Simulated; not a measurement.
Values are calculated unless marked as measured or tabulated.
Correlation energies from several functionals, in hartree. Species: Xe [Xe]; At2+ [Hg] 6p3; Dy65+ 1s1; Mn [Ar] 3d5 4s2. Code: a radial shooting solver on a logarithmic mesh with Libxc functionals. Model: non-relativistic Kohn-Sham, exchange-only LDA, spin-polarised, spherical densities, point nucleus. Every spin shell is full or empty, so the densities are truly spherical. Functionals are evaluated on that one density, not self-consistently.

functional       Xe     At2+       Dy65+       Mn
PW92        -5.1757  -8.7612   -0.077280  -2.0491
VWN5        -5.1976  -8.7969   -0.077195  -2.0591
Wigner      -2.8807  -4.4374           0  -1.2105
Chachiyo    -5.1083  -8.6668   -0.077145  -2.0089
PBE         -2.9129  -5.1617  -0.0059860  -1.0388
PBEsol      -3.2925  -5.7755  -0.0085906  -1.2018
PW91        -3.1437  -5.5393   -0.012377  -1.1342
AM05        -4.8259  -8.2675   -0.067316  -1.8764
revTPSS     -2.9506  -5.1989           0  -1.0650
SCAN        -2.9059  -5.1921           0  -1.0566
r2SCAN      -2.9246  -5.2106           0  -1.0647
B95         -3.5510  -6.4270           0  -1.2305

Timing: 4 timed runs behind this took 0.04 to 0.28 s of wall time each, on one thread of Arm Neoverse V2. The hosts were shared with other jobs, which can slow a run.
